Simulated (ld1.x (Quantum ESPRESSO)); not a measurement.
## Pseudopotential generation for copper (Cu): ultrasoft, BLYP, scalar-relativistic.

- Element: Cu
- Generator: ld1.x (Quantum ESPRESSO) 7.5
- Type: ultrasoft
- Functional: BLYP
- Relativity: scalar-relativistic
- Frozen core: [Ne]
- Valence charge: 19
- Reference configuration: 3s2 3p6 3d10 4s1 4p0
- Partial waves: 3s (bound): rcut 0.95, rcutus 1.00 bohr; 4s (bound): rcut 0.95, rcutus 1.00 bohr; 3p (bound): rcut 1.10, rcutus 1.20 bohr; 4p (bound, empty): rcut 1.10, rcutus 1.20 bohr; 3d (bound): rcut 0.85, rcutus 0.90 bohr; 3d channel at -0.05 Ry: rcut 0.85, rcutus 0.90 bohr
- Local potential: all-electron potential smoothed inside 0.75 bohr (lloc = -1)
- Core correction: none
- Augmentation charge: built from norm-conserving waves at rcut, not smoothed further

All-electron outer shells of the reference configuration (BLYP, scalar-relativistic, ld1.x):

```json
{"shell": "2s", "level (eV)": "-1062.70", "outermost node (bohr)": "0.07", "outermost maximum (bohr)": "0.20"}
{"shell": "2p", "level (eV)": "-917.44", "outermost node (bohr)": "–", "outermost maximum (bohr)": "0.16"}
{"shell": "3s", "level (eV)": "-114.50", "outermost node (bohr)": "0.29", "outermost maximum (bohr)": "0.61"}
{"shell": "3p", "level (eV)": "-72.02", "outermost node (bohr)": "0.26", "outermost maximum (bohr)": "0.62"}
{"shell": "3d", "level (eV)": "-5.01", "outermost node (bohr)": "–", "outermost maximum (bohr)": "0.60"}
{"shell": "4s", "level (eV)": "-4.65", "outermost node (bohr)": "0.89", "outermost maximum (bohr)": "2.27"}
{"shell": "4p", "level (eV)": "-0.72", "outermost node (bohr)": "0.97", "outermost maximum (bohr)": "3.65"}
```

Is the overlap operator S = 1 + Σ q|β⟩⟨β| positive definite (Bessel basis up to 400 Ry)?

No: its lowest eigenvalue is -0.549, in the p channel, so the generalised eigenproblem breaks down once the basis is large enough.

Test run stopped at test 1 of 7 (negative rho).

A Bessel basis up to 400 Ry misses an occupied level by 0.03 Ry, so cutoffs and ghosts were not judged. Its overlap operator is not positive definite in a basis up to 400 Ry (lowest eigenvalue s -0.03, p -0.55), so the file is unfit for use: the generalised eigenproblem breaks down once the basis is large enough, and its test numbers describe a broken file. The potential misses its own reference levels by up to 0.8 eV.

The run behind this took 1.8 s (wall time) on one thread (processor not recorded).
